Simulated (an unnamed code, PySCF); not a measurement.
Species: H₃O, charge 0, multiplicity 2. 
Structure (B3LYP-D3(BJ)/def2-TZVP (unnamed code) minimum search):
```xyz
4

O      0.2540     0.2696     0.0104
H     -0.6053    -0.1667    -0.0041
H      0.8995    -0.4438    -0.0240
H     -2.3263    -1.5462    -0.0550
```
Charge 0, spin multiplicity 2.

Total electronic energies in hartree. Valence correlation only, unless marked. UHF or UKS for open shells. Spin-orbit coupling is left out. Non-relativistic. CBS marks a two-point X^-3 extrapolation of the correlation energy; Hartree-Fock from the larger set. [CCSD(T)-MP2]/basis is that difference in the basis named.

```
level                                                                 program  energy (Eh)
-------------------------------------------------------------  --------------  -----------
HF/def2-TZVPD                                                           PySCF    -76.55985
HF-D4/def2-TZVPD                                                PySCF + dftd4    -76.56144
RI-HF/aug-cc-pVTZ                                                     unnamed    -76.55922
revPBE-D4/def2-TZVPD                                          unnamed + dftd4    -76.94688
TPSS/def2-TZVPD                                                         PySCF            …
M06-L/def2-TZVPD                                                        PySCF    -76.94598
PBE0/6-31G*                                                           unnamed    -76.82506
PBE0-D4/def2-TZVPD                                            unnamed + dftd4            …
r2SCAN0-D4/def2-TZVPD                                         unnamed + dftd4    -76.91189
RPA@PBE/cc-pVTZ                                                       unnamed            …
MP2/def2-TZVPP                                                        unnamed    -76.82304
MP2/def2-QZVPP                                                        unnamed    -76.84917
RI-MP2/CBS(def2-TZVPP,def2-QZVPP)                                     unnamed     -76.8649
SCS-MP2/def2-QZVPP                                                    unnamed    -76.84778
CCSD(T)/6-31G                                                         unnamed    -76.61779
CCSD(T)/def2-SVPD                                                     unnamed    -76.70164
CCSD(T)/aug-cc-pVQZ                                                   unnamed    -76.86366
CCSDT/cc-pVDZ                                                         unnamed    -76.74006
RI-MP2/CBS(aug-cc-pVTZ,aug-cc-pVQZ)+[CCSD(T)-MP2]/aug-cc-pVDZ         unnamed     -76.8776
RI-MP2/CBS(def2-TZVPP,def2-QZVPP)+[CCSD(T)-MP2]/def2-SVP              unnamed     -76.8776
RI-MP2/CBS(aug-cc-pVTZ,aug-cc-pVQZ)+[CCSD(T)-MP2]/aug-cc-pVTZ         unnamed     -76.8780
RI-MP2/CBS(cc-pVTZ,cc-pVQZ)+[CCSD(T)-MP2]/cc-pVTZ                     unnamed     -76.8767
CCSD(T)/CBS(aug-cc-pVTZ,aug-cc-pVQZ)                                  unnamed     -76.8752
```

Problem. Some entries are withheld; supply them.

Solution. 
- TPSS/def2-TZVPD, energy (Eh): -76.96802
- PBE0-D4/def2-TZVPD, energy (Eh): -76.88236
- RPA@PBE/cc-pVTZ, energy (Eh): -76.96957
